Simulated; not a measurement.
Reactions of C₂H₁₀AlBSi (`B[CH2][Al]([CH3])[SiH3]`).

Isolated molecules relaxed with PBE0-D4/def2-TZVP; ΔE leaves out vibrations. CCSD(T)/CBS is the MP2 limit (def2-TZVPP, def2-QZVPP) plus CCSD(T) − MP2 in def2-TZVPP, frozen cores. This one scheme is used for every species. One conformer a species, not always the lowest.

(1) Order these by ΔE at CCSD(T)/CBS, lowest first. (An estimate is asked.)
A. `B[CH2][Al]([CH3])[SiH3]` + H₂ → `B[CH2][AlH][CH3]` + SiH₄
B. `B[CH2][Al]([CH3])[SiH3]` → `[CH3][Al]([CH3])[BH][SiH3]`
C. `B[CH2][Al]([CH3])[SiH3]` + H₂O → `[CH3][Al]([SiH3])[CH2]O` + BH₃
D. `B[CH2][Al]([CH3])[SiH3]` + `[OH][Al]([OH])[Cl]` → `[OH][Al]([Cl])[O][SiH3]` + `B[CH2][AlH][CH3]`
E. `B[CH2][Al]([CH3])[SiH3]` + `BCl` → `BCBCl` + `[CH3][AlH][SiH3]`
F. `B[CH2][Al]([CH3])[SiH3]` + CH₃NH₂ → `C[NH][Al]([CH3])[SiH3]` + `BC`
G. `B[CH2][Al]([CH3])[SiH3]` + CH₄ → `B[CH2][Al]([CH3])[CH3]` + SiH₄
H. `B[CH2][Al]([CH3])[SiH3]` → `B[SiH2][CH2][AlH][CH3]`

Largest T1 diagnostic: 0.012, for `C[NH][Al]([CH3])[SiH3]`.

## Answers

(1) D (-1.03 eV), F (-0.63 eV), A (-0.13 eV), G (+0.09 eV), E (+0.20 eV), H (+0.68 eV), B (+0.91 eV), C (+1.78 eV).

Wall-clock times of runs on species here: CCSD(T)/def2-TZVPP single point (19 runs), 0.1 s to 23 min each. They ran on 2 to 4 threads of various AMD EPYC and Arm Neoverse processors (where recorded), plus one NVIDIA H100 GPU for one of the runs. Some shared hosts and GPUs; development build.
